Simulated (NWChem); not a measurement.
```
              SMILES   formula  geometry optimised at
-  -----------------  --------  ---------------------
A  [F][Ga]([Cl])[Br]   GaBrClF          PBE0/def2-SVP
B      [SiH3]/C=C\Br  C2H5BrSi          PBE0/def2-SVP
C     C(/[SiH3])=C/I   C2H5ISi          PBE0/def2-SVP
D  [F][Al]([Cl])[Br]   AlBrClF          PBE0/def2-SVP
```

Question: Rank by lowest singlet excitation energy, lowest first, as NWChem gives it at PBE/def2-SVPD, TDA; def2 core potentials past Kr.

Answer: C (4.56 eV), A (4.86 eV), B (5.26 eV), D (5.51 eV)
